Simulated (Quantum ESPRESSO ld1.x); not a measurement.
All-electron atom: Ac LXIX in [Ar] 3d3. All-electron calculation, scalar-relativistic Kohn-Sham, LDA (Slater exchange, Perdew-Zunger correlation), spin-polarised, spherical densities, point nucleus; open shells are filled with parallel spins first. Program: ld1.x of Quantum ESPRESSO 7.5.

Normalised radial functions P(r) = r R(r), r in bohr:

```
   r/bohr * 2p down, o 3p up (the largest magnitude, 4.12, reaches the edge; | marks zero, & curves that meet)
 0.001327                             &
 0.001647                             o*
 0.002044                             o*
 0.002537                             |&
 0.003149                             |&
 0.003908                             |o*
 0.004851                             | o*
 0.005972                             | o *
 0.007412                             |  o *
 0.009199                             |   o  *
  0.01142                             |    o    *
  0.01417                             |      o    *
  0.01759                             |       o       *
  0.02183                             |         o         *
  0.02687                             |          o           *
  0.03335                             |           o             *
  0.04139                             |         o                *
  0.05137                             |      o                  *
  0.06376                             |o                     *
  0.07913                       o     |                 *
  0.09821                o            |           *
   0.1209           o                 |      *
   0.1501          o                  |  *
   0.1863              o              |*
   0.2312                   o         *
   0.2869                         o   *
   0.3561                            o*
   0.4419                             &
```

2p down: eigenvalue -21782 eV, 0 radial nodes, <r> = 0.0552 bohr, 90 % of the charge inside 0.0901 bohr. 3p up: eigenvalue -8656.7 eV, 1 radial node at r = 0.0664 bohr, <r> = 0.149 bohr, 90 % of the charge inside 0.222 bohr.

The calculation behind this needed 2 s of wall time on one thread (processor not recorded).
